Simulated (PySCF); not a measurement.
Level of theory: delta-SCF UKS SCAN, pcX-2 on the ionised atom, pcseg-1 elsewhere, spin-free X2C in PySCF 2.14.0. Geometries: PBE0-D3(BJ)/def2-SVP; isolated species, one conformer each. Values against the vacuum level.

(1) Order these sites by rising C 1s binding energy.
A. Carbon in `CN(C)[SiH2]B(F)F`
B. C3 in `[CH:1]#[C:2][CH:3]([F:4])[F:5]`
C. C2 in `[SiH3:1][c:2]1[cH:3][cH:4][cH:5][o:6]1`
D. C3 in `[CH3:1][NH:2][C:3]([CH3:4])=[S:5]`

Answers

(1) C (291.15 eV), A (291.57 eV), D (292.53 eV), B (296.80 eV).

From the lowest up, the atoms are bonded to: O (aromatic in the SMILES), C (aromatic in the SMILES) and Si (291.15); N and 3 H (291.57); N, S (double bond) and C (292.53); 2 F, C and H (296.80).

1 of these hole states is spin-contaminated (⟨S²⟩ 0.85, against 0.75; counted from 0.85) and less certain.

Timing: 4 timed runs behind this (inputs of 7 to 15 atoms) needed 18 s to 3.6 min of wall time each, on one thread of Arm Neoverse N1 (where recorded). Some hosts were shared, so the times are rough.
